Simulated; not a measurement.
Exchange energies: the exact (Fock) value of the Kohn-Sham orbitals and density-functional approximations, as 100 (|E| - |E exact|)/|E exact|, negative where the magnitude is too small. Species: Li2+ 1s1; Cm3+ [Rn] 5f7; Am [Rn] 5f7 7s2; K [Ar] 4s1; Ra+ [Rn] 7s1. Calculated with a radial shooting solver on a logarithmic mesh with Libxc functionals: non-relativistic Kohn-Sham, exchange-only LDA, spin-polarised, spherical densities, point nucleus. Every spin shell is full or empty, so the densities are truly spherical. Functionals are evaluated on that one density, not self-consistently.

functional            Li2+      Cm3+        Am         K       Ra+
exact (hartree)  -0.919879  -461.748  -454.566  -32.5582  -401.045
LDA                 -14.17     -3.51     -3.51     -7.47     -3.68
PBE                  -1.97     -0.34     -0.32     -0.51     -0.37
PBEsol               -6.24     -1.67     -1.66     -3.30     -1.77
revPBE               -0.50     -0.26     -0.25     -0.16     -0.30
RPBE                 -0.28     -0.24     -0.22     -0.03     -0.27
PW91                 -1.67     +0.03     +0.05     -0.08     +0.01
OPTX                 -0.52     +2.10     +2.10     +0.12     +1.96
AM05                -10.96     -3.34     -3.34     -6.61     -3.50
SOGGA                -6.46     -1.68     -1.67     -3.34     -1.77
G96                  -0.32     +0.47     +0.48     +0.12     +0.43
APBE                 -0.42     +0.20     +0.22     +0.58     +0.19
revTPSS              +0.05     -0.89     -0.88     -0.53     -0.93
SCAN                 +0.06     +0.01     +0.02     +0.30     +0.01
Tao-Mo               +0.09     -0.83     -0.82     -0.21     -0.87

Time and hardware: 5 timed runs behind this needed 0.06 to 0.37 s of wall time each (median 0.34 s), on one thread (processor not recorded).
